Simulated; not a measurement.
A geometry optimisation was started from the structure below. Hexafluorodisiloxane, multiplicity 1.

```xyz
9

F      2.1615     0.3776    -1.1847
Si     1.4537     0.3078     0.2378
F      2.4258    -0.4896     1.2174
F      1.3979     1.8163     0.7482
O      0.0695    -0.3872     0.1943
Si    -1.5076    -0.3728    -0.2089
F     -1.6624     0.0328    -1.6916
F     -2.3059     0.5726     0.6809
F     -2.0325    -1.8574     0.0066
```
Charge 0, spin multiplicity 1.

Level of theory: PBE0/def2-SVP, unrestricted.

After 22 energy evaluations the energy has fallen by 6.44 kcal/mol and the intended bonds are there. The end point (C1): very flat minimum (lowest mode 5 cm⁻¹; its symmetry is not resolved).

Final geometry:
Distances (Å): F1–Si2 1.589, Si2–F3 1.589, Si2–F4 1.590, Si2–O5 1.615, O5–Si6 1.615, Si6–F7 1.589, Si6–F8 1.589, Si6–F9 1.589; angles (°): F1–Si2–F3 108.9, F1–Si2–F4 108.8, F1–Si2–O5 110.0, F3–Si2–F4 108.9, F3–Si2–O5 110.0, F4–Si2–O5 110.3, Si2–O5–Si6 172.0, O5–Si6–F7 110.2, O5–Si6–F8 110.2, O5–Si6–F9 109.9, F7–Si6–F8 108.8, F7–Si6–F9 108.9, F8–Si6–F9 108.9.

No other multiplicity that converged ends lower. At the end point <S²> = 0.00. Bonds are judged by distance (1.2 times the sum of covalent radii, 1.32 for bridging hydrogen, 1.5 where pieces are held stiffly; atoms across a flat four-ring of two O, N, S or halogen bridges, and doubly bridged s-block atoms, are not joined).
